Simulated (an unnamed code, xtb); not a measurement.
System: WH$_{6}$, charge -1, multiplicity 2. The spin state was set by rule; other spins were not relaxed. SMILES: [WH6-]

Atoms: W1, H2, H3, H4, H5, H6, H7. Bonds: W1-H2, W1-H3, W1-H4, W1-H5, W1-H6, W1-H7.

Optimised bond lengths (Å) and angles (degrees) at several levels: GFN-FF with xtb; GFN2-xTB with xtb; SVWN5/def2-TZVP with the unnamed code; PBE/def2-TZVP with the unnamed code; B3LYP-D3(BJ)/def2-TZVP with the unnamed code.

| coordinate | GFN-FF | GFN2-xTB | SVWN5/def2-TZVP | PBE/def2-TZVP | B3LYP-D3(BJ)/def2-TZVP |
|---|---|---|---|---|---|
| W1-H2 | 1.780 | (withheld) | 1.720 | 1.734 | 1.736 |
| W1-H3 | 1.780 | (withheld) | 1.724 | 1.733 | 1.733 |
| W1-H4 | 1.780 | (withheld) | 1.782 | 1.800 | 1.803 |
| W1-H5 | 1.781 | (withheld) | 1.756 | 1.757 | 1.751 |
| H2-W1-H3 | 73.0 | (withheld) | 66.7 | 66.7 | 67.0 |
| H2-W1-H4 | 132.6 | (withheld) | 137.5 | 139.7 | 141.6 |

### Question
Complete the blanks.

### Answer

- W1-H2, GFN2-xTB: 1.806
- W1-H3, GFN2-xTB: 1.806
- W1-H4, GFN2-xTB: 1.806
- W1-H5, GFN2-xTB: 1.806
- H2-W1-H3, GFN2-xTB: 90.0
- H2-W1-H4, GFN2-xTB: 90.0

GFN2-xTB ends in a regular octahedron with essentially zero HOMO–LUMO gap: its Fermi smearing spreads the odd electron over degenerate orbitals, so no Jahn–Teller distortion appears. B3LYP-D3(BJ), started from that octahedron, relaxes to a distorted Cs structure, from which the GFN-FF, SVWN5 and PBE optimisations were started.
